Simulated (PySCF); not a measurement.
Field gradients from PBE0/pcSseg-1 densities (PySCF, non-relativistic) at GFN2-xTB geometries, isolated species, one conformer each; χzz is the principal value of largest magnitude, with Q(14N) = 0.02044 b, Q(17O) = −0.0256 b. GFN2-xTB bond lengths can be off by several hundredths of an ångström, more for odd bonds, and the gradients follow them. A larger basis could move these couplings by a tenth or more.

(1) Rank these 14N sites by the size of the quadrupole coupling, smallest first.
A. The nitrogen bound to a carbonyl carbon of `NC(=O)[Si@@H]1C[C@H](C[SiH3])O1`
B. The silicon-bound nitrogen of `C=C(C=O)[Si@@H](O)[SiH2]NC`
C. The amide nitrogen of `C=CO[SiH2]CC(=O)N[SiH3]`
D. The secondary amine nitrogen of `C[C@@]1(C2CC2)N[C@H]1CF`
E. The cyano nitrogen of `CCOCO[Si@@H]([SiH3])C#N`
F. The pyrrole-type nitrogen of `C#CCn1cpc([SiH3])c1C`

(2) These 17O couplings (χzz in MHz, η) are listed in rising order: (-11.20, 0.85); (-9.059, 0.50); (8.270, 0.14); (9.626, 0.01); (11.86, 0.47). Assign them to: O6 (silanol oxygen) in `[CH2:1]=[N:2][CH2:3][SiH2:4][Si@@H:5]([OH:6])[C:7]([CH3:8])=[O:9]`; O3 (ether oxygen) in `[CH3:1][CH2:2][O:3][CH2:4][O:5][Si@@H:6]([SiH3:7])[C:8]#[N:9]`; O7 (amide oxygen) in `[CH2:1]=[CH:2][O:3][SiH2:4][CH2:5][C:6](=[O:7])[NH:8][SiH3:9]`; O4 (aldehyde oxygen) in `[CH2:1]=[C:2]([CH:3]=[O:4])[Si@@H:5]([OH:6])[SiH2:7][NH:8][CH3:9]`; the amide oxygen of `NC(=O)CCCCl`.

Results:

(1) F (2.999 MHz), C (3.154 MHz), A (4.213 MHz), D (4.480 MHz), B (5.159 MHz), E (5.532 MHz).

(2) -11.20 MHz, η 0.85: O3 (ether oxygen) in `[CH3:1][CH2:2][O:3][CH2:4][O:5][Si@@H:6]([SiH3:7])[C:8]#[N:9]`; -9.059 MHz, η 0.50: O6 (silanol oxygen) in `[CH2:1]=[N:2][CH2:3][SiH2:4][Si@@H:5]([OH:6])[C:7]([CH3:8])=[O:9]`; 8.270 MHz, η 0.14: O7 (amide oxygen) in `[CH2:1]=[CH:2][O:3][SiH2:4][CH2:5][C:6](=[O:7])[NH:8][SiH3:9]`; 9.626 MHz, η 0.01: the amide oxygen of `NC(=O)CCCCl`; 11.86 MHz, η 0.47: O4 (aldehyde oxygen) in `[CH2:1]=[C:2]([CH:3]=[O:4])[Si@@H:5]([OH:6])[SiH2:7][NH:8][CH3:9]`.

All sites together:

```tsv
nucleus	site	Vzz (au)	η	χzz (MHz)
14N	the cyano nitrogen of CCOCO[Si@@H]([SiH3])C#N	-1.152	0.07	-5.532
14N	the nitrogen bound to a carbonyl carbon of NC(=O)[Si@@H]1C[C@H](C[SiH3])O1	-0.877	0.09	-4.213
14N	the pyrrole-type nitrogen of C#CCn1cpc([SiH3])c1C	-0.625	0.40	-2.999
14N	the secondary amine nitrogen of C[C@@]1(C2CC2)N[C@H]1CF	-0.933	0.61	-4.480
14N	the amide nitrogen of C=CO[SiH2]CC(=O)N[SiH3]	-0.657	0.57	-3.154
14N	the silicon-bound nitrogen of C=C(C=O)[Si@@H](O)[SiH2]NC	-1.074	0.32	-5.159
17O	O6 (silanol oxygen) in [CH2:1]=[N:2][CH2:3][SiH2:4][Si@@H:5]([OH:6])[C:7]([CH3:8])=[O:9]	1.506	0.50	-9.059
17O	O3 (ether oxygen) in [CH3:1][CH2:2][O:3][CH2:4][O:5][Si@@H:6]([SiH3:7])[C:8]#[N:9]	1.862	0.85	-11.20
17O	O7 (amide oxygen) in [CH2:1]=[CH:2][O:3][SiH2:4][CH2:5][C:6](=[O:7])[NH:8][SiH3:9]	-1.375	0.14	8.270
17O	O4 (aldehyde oxygen) in [CH2:1]=[C:2]([CH:3]=[O:4])[Si@@H:5]([OH:6])[SiH2:7][NH:8][CH3:9]	-1.972	0.47	11.86
17O	the amide oxygen of NC(=O)CCCCl	-1.600	0.01	9.626
```

Timing: 8 timed runs behind this (PBE0/pcSseg-1 NMR shielding; inputs of 15 to 21 atoms) needed 54 s to 3.1 min of wall time each (median 1.9 min), on one thread of various AMD EPYC, Arm Neoverse and Intel Xeon processors (where recorded). Some hosts were shared with other jobs, which can slow a run.
